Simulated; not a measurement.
All-electron atom: Pb IV in [Kr] 4d10 4f14 5s2 5p5.5 5d10 6s1 5f0.5 (fractional occupations, a model configuration). Calculated with a radial shooting solver on a logarithmic mesh with Libxc functionals: scalar-relativistic Kohn-Sham, BLYP, spin-unpolarised, spherical densities, point nucleus.

Unscreened Slater integrals over Kohn-Sham orbitals (eV).

| integral | value |
|---|---|
| F0(5f,5f) | 6.8088 |
| F2(5f,5f) | 3.4001 |
| F4(5f,5f) | 2.1769 |
| F6(5f,5f) | 1.5799 |
| F0(5f,6s) | 8.3413 |
| G3(5f,6s) | 2.3374 |
| F0(5f,5d) | 8.9187 |
| F2(5f,5d) | 2.3825 |
| F4(5f,5d) | 1.1793 |
| G1(5f,5d) | 1.8559 |
| G3(5f,5d) | 1.0958 |
| G5(5f,5d) | 0.76186 |
| F0(5f,5p) | 9.0549 |
| F2(5f,5p) | 1.7287 |
| G2(5f,5p) | 0.67328 |
| G4(5f,5p) | 0.44902 |
| F0(6s,6s) | 11.893 |
| F0(6s,5d) | 13.943 |
| G2(6s,5d) | 3.0003 |
| F0(6s,5p) | 14.547 |
| G1(6s,5p) | 1.1952 |
| F0(5d,5d) | 19.543 |
| F2(5d,5d) | 10.260 |
| F4(5d,5d) | 6.8673 |
| F0(5d,5p) | 21.785 |
| F2(5d,5p) | 11.047 |
| G1(5d,5p) | 13.479 |
| G3(5d,5p) | 8.4013 |
| F0(5p,5p) | 25.195 |
| F2(5p,5p) | 13.600 |

Derived for the open shells (J is the average intra-shell exchange parameter used in DFT+U). 5p: J = F2/5 = 2.720 eV. 5f: F4/F2 = 0.640, F6/F2 = 0.465, J = (286 F2 + 195 F4 + 250 F6)/6435 = 0.2785 eV.

Timing: the run behind this took 0.19 s of wall time on one thread (processor not recorded).
